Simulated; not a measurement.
Consider the formal exchange of groups at a C–C bond: `C=CCCC` + `[F][GaH2]` → `[CH3][GaH][F]` + `C=CCC`.

Gas-phase electronic energies from the program, PBE0-D4/def2-TZVP geometries. CBS: MP2 limit from def2 TZ/QZ plus the TZ coupled-cluster correction, frozen cores. Functionals use def2-TZVPP. B3LYP here is the variant with VWN-RPA as its local correlation; programs differ in this. HSE06 is defined as in plane-wave codes. For Ga outer-core shells are correlated without core-valence functions, which leaves a few kJ/mol of doubt a bond. Scalar relativity is left out up to krypton. Each species was taken in one conformer, which may not be the lowest.

`C=CCCC`:

Cartesian coordinates in Å:
```
C -0.860 -0.906 2.335
C 0.019 -0.927 1.342
C -0.260 -0.512 -0.062
C 0.613 0.652 -0.522
C 0.359 1.040 -1.967
H -0.591 -1.213 3.339
H -1.884 -0.583 2.176
H 1.037 -1.255 1.548
H -0.087 -1.363 -0.734
H -1.318 -0.244 -0.165
H 1.668 0.384 -0.390
H 0.434 1.511 0.134
H 0.991 1.876 -2.276
H -0.683 1.338 -2.117
H 0.561 0.203 -2.642
```

`[F][GaH2]`:

Cartesian coordinates in Å:
```
F -1.153 -0.551 -1.017
Ga 0.089 0.042 0.078
H -0.353 1.273 0.921
H 1.417 -0.765 0.017
```

`[CH3][GaH][F]`:

```xyz
7

C     0.123   -0.460   -0.801
Ga    0.008    0.549    0.864
F    -1.615    0.612    1.558
H     0.345   -1.507   -0.576
H    -0.832   -0.424   -1.327
H     0.914   -0.081   -1.449
H     1.057    1.310    1.731
```

`C=CCC`:

Cartesian coordinates in Å:
```
C -1.377 1.307 0.606
C -0.309 0.913 -0.073
C -0.062 -0.475 -0.562
C 1.215 -1.076 0.014
H -2.178 0.615 0.850
H -1.493 2.331 0.942
H 0.473 1.640 -0.292
H -0.921 -1.106 -0.317
H 0.015 -0.460 -1.656
H 2.085 -0.460 -0.229
H 1.155 -1.149 1.102
H 1.394 -2.078 -0.385
```

| level | ΔE (kcal/mol) | difference from CCSD(T)/CBS |
| --- | --- | --- |
| PBE-D4 | -10.0 | 0.5 |
| revPBE-D4 | -9.2 | 1.3 |
| BLYP-D4 | -10.0 | 0.5 |
| r2SCAN-D4 | -10.1 | 0.4 |
| B97M-V | -8.0 | 2.5 |
| PBE0-D4 | -9.6 | 0.9 |
| B3LYP-D4 | -9.8 | 0.7 |
| r2SCANh-D4 | -10.0 | 0.5 |
| r2SCAN0-D4 | -9.8 | 0.7 |
| CAM-B3LYP-D4 | -9.3 | 1.2 |
| ωB97X-V | -9.0 | 1.5 |
| ωB97M-V | -9.5 | 1.0 |
| B2PLYP | -10.3 | 0.2 |
| PBE | -10.4 | 0.1 |
| revPBE | -10.8 | -0.3 |
| BLYP | -10.9 | -0.4 |
| r2SCAN | -10.3 | 0.2 |
| PBE0 | -10.0 | 0.5 |
| B3LYP | -10.3 | 0.2 |
| r2SCANh | -10.2 | 0.3 |
| r2SCAN0 | -10.0 | 0.5 |
| HSE06 | -10.0 | 0.5 |
| BHLYP | -9.5 | 1.0 |
| CAM-B3LYP | -9.6 | 0.9 |
| LC-ωPBE | -9.8 | 0.7 |
| HF/def2-SVP | -7.3 | 3.2 |
| MP2/def2-SVP | -7.7 | 2.8 |
| CCSD/def2-SVP | -7.0 | 3.5 |
| CCSD(T)/def2-SVP | -6.9 | 3.6 |
| HF/def2-TZVPP | -8.3 | 2.2 |
| MP2/def2-TZVPP | -10.4 | 0.1 |
| SCS-MP2/def2-TZVPP | -9.6 | 0.9 |
| CCSD/def2-TZVPP | -9.6 | 0.9 |
| CCSD(T)/def2-TZVPP | -9.7 | 0.8 |
| HF/def2-QZVPP | -8.1 | 2.4 |
| MP2/def2-QZVPP | -10.7 | -0.2 |
| SCS-MP2/def2-QZVPP | -9.9 | 0.6 |
| HF/CBS(def2) | -8.0 | 2.5 |
| MP2/CBS(def2) | -11.1 | -0.6 |
| CCSD/CBS(def2) | -10.4 | 0.1 |
| CCSD(T)/CBS | -10.5 | 0 |

Largest T1 diagnostic among the species: 0.014.

From BLYP to BHLYP (50 % exact exchange), in def2-TZVPP and without D4, ΔE moves by +1.3 kcal/mol. Leaving LDA and LC-ωPBE aside and taking each functional with its dispersion term where it has one, the values spread over 2.3 kcal/mol, from B2PLYP to B97M-V. LDA lies +1.4 kcal/mol from PBE without D4. At CCSD(T), def2-SVP lies +3.6 kcal/mol from the extrapolated value and def2-TZVPP +0.8 kcal/mol.

CCSD(T)/CBS has its own doubt, a few kJ/mol and more with outer-core shells, so smaller differences from it don't rank the levels.

Wall times of runs on species here (4 to 15 atoms): revPBE-D4/def2-TZVPP single point (4 runs), 1 to 8.1 s each on 2 to 4 threads; CAM-B3LYP-D4/def2-TZVPP single point (4 runs), 2.1 to 12 s each on 2 to 4 threads; r2SCAN0-D4/def2-TZVPP single point (4 runs), 2.5 to 14 s each on 2 to 4 threads; wB97X-V/def2-TZVPP single point (4 runs), 3.3 to 27 s each on 2 to 4 threads; CCSD(T)/def2-QZVPP single point, 7 s on one NVIDIA H100 GPU, with 2 threads; PBE0-D4/def2-TZVP vibrational analysis (3 runs), 27 s to 1.8 min each on 2 to 4 threads. The processor wasn't recorded. Some GPUs were shared, and the program was a development build.
